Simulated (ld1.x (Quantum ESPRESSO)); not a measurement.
# Logarithmic derivatives: Pa, PAW

```json
{
  "Element": "Pa (Z = 91)",
  "Generator": "ld1.x (Quantum ESPRESSO) 7.5",
  "Type": "PAW",
  "Functional": "revPBE",
  "Relativity": "fully relativistic",
  "Frozen core": "[Xe] 4f14 5d10",
  "Valence charge": "13",
  "Reference configuration": "5f2 6s2 6p6 6d1 7s2 7p0",
  "Partial waves": "6s (bound): rcut 2.35, rcutus 2.95 bohr; 7s (bound): rcut 2.35, rcutus 2.95 bohr; 6p (bound): rcut 2.55, rcutus 3.15 bohr; 7p (bound, empty): rcut 2.55, rcutus 3.15 bohr; 6d (bound): rcut 2.70, rcutus 3.20 bohr; 6d channel at 0.7 Ry: rcut 2.70, rcutus 3.20 bohr; 5f (bound): rcut 1.15, rcutus 1.45 bohr; 5f channel at 2.55 Ry: rcut 1.15, rcutus 1.45 bohr",
  "Local potential": "all-electron potential smoothed inside 1.25 bohr (lloc = -2)",
  "Core correction": "Bessel-smoothed model core inside 1.45 bohr",
  "Augmentation charge": "GAUSS, radius 1.30 bohr"
}
```

Open shells are filled in proportion to 2j + 1 (rel_dist='average').

The phase is arctan(r·u′/u) with u = r·R(r), unwrapped; energies in Ry, scanned from -5 to 5 Ry. A pole is an energy at which the radial function vanishes at the test radius. The pseudo phase is shifted by a multiple of π to meet the all-electron one at the reference energy, and phase errors are pseudo minus all-electron; the curves can meet again beyond the range given. Levels narrower than the energy grid can be missing from the lists of poles.

Q: For each channel, where are the poles, and over which energies does the pseudopotential scatter like the atom?

A:

```tsv
channel	radius (bohr)	reference energy (Ry)	poles, all-electron	poles, pseudo	unbroken range about the reference energy with phases within 0.05 rad	phase error 1 Ry above the reference energy (rad)
s	3.52	-0.30	-3.32, 1.29	-3.32, 1.44	below 2.3	+0.012
p1/2	3.52	-0.11	-2.04, 2.13	-2.04, -0.82, 0.74	-0.4 to 0.0	-0.421
p3/2	3.52	-0.08	-1.38, 2.77	-1.37	-1.6 to 0.1	+1.529
d3/2	3.52	-0.19	0.36, 4.55	0.36, 4.82	below 1.4	-0.000
d5/2	3.52	-0.16	0.47, 4.72	0.47	the whole range	+0.000
f5/2	3.52	-0.19	-0.13, 2.82	-0.13, 2.82	the whole range	+0.000
f7/2	3.52	-0.14	-0.07, 2.86	-0.07, 2.86	the whole range	+0.000
```

The ghost test of this file was not conclusive.

Phases in the f5/2 channel:

```csv
E (Ry),all-electron,pseudo
-5.00,1.448,1.448
-4.48,1.441,1.441
-3.96,1.434,1.434
-3.44,1.425,1.425
-2.92,1.413,1.413
-2.40,1.399,1.399
-1.88,1.380,1.380
-1.36,1.351,1.351
-0.84,1.300,1.300
-0.32,0.985,0.985
0.20,-1.852,-1.852
0.72,-2.120,-2.120
1.24,-3.290,-3.289
1.76,-4.383,-4.383
2.28,-4.610,-4.610
2.80,-4.710,-4.710
3.32,-4.783,-4.783
3.84,-4.869,-4.869
4.36,-5.042,-5.041
4.88,-6.004,-5.987
```

Timing: the run behind this took 9.7 s (wall time) on one thread (processor not recorded).
